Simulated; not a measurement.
Task: Predict a relaxed structure of cis-Cu(tfac)2 (C10H8CuF6O4), charge 0, doublet, at PBE-D4/def2-SVP.

Result: 
```
atom   x (Å)   y (Å)   z (Å)
  C1   0.717  -0.887  -2.661
  C2   0.307  -1.623  -3.915
  C3   2.002  -0.294  -2.583
  C4   2.448   0.406  -1.452
  C5   3.879   0.996  -1.524
  C6  -2.475  -0.416   1.442
  C7  -3.866  -1.008   1.448
  C8  -2.009   0.291   2.579
  C9  -0.729   0.862   2.645
 C10  -0.369   1.603   3.957
Cu11   0.014   0.005   0.011
 F12   3.978   1.862  -2.561
 F13   4.783   0.009  -1.732
 F14   4.208   1.642  -0.402
 F15  -0.462   0.759   5.012
 F16  -1.236   2.620   4.174
 F17   0.870   2.102   3.922
 O18  -0.162  -0.854  -1.735
 O19   1.832   0.626  -0.364
 O20  -1.804  -0.609   0.373
 O21   0.186   0.856   1.764
 H22  -0.600  -1.144  -4.338
 H23   0.022  -2.662  -3.651
 H24   1.104  -1.641  -4.680
 H25   2.679  -0.385  -3.442
 H26  -3.794  -2.105   1.302
 H27  -4.435  -0.610   0.584
 H28  -4.416  -0.797   2.382
 H29  -2.673   0.396   3.446
```
Point group C2v (tolerance 0.1 Å). The metal has 4 neighbours: O 1.95 Å, O 1.96 Å, O 1.95 Å, O 1.96 Å. This is one stationary point.

Another isomer (doublet) lies 0.05 eV lower at PBE-D4/def2-SVP; other spin states weren't run for this one.

Cost: the PBE-D4/def2-SVP relaxation behind this (29 atoms in its input) took 34 s (wall time) on one NVIDIA H100 GPU, with 2 threads of AMD EPYC 7R13. The command was `dft run in.yaml --threads 2 --pin off --events-out ev --progress --plain --max-ram 32768MiB --backend cuda --devices 0, --max-vram 18GiB`. The host and GPU were shared with other jobs. The program was a development build.
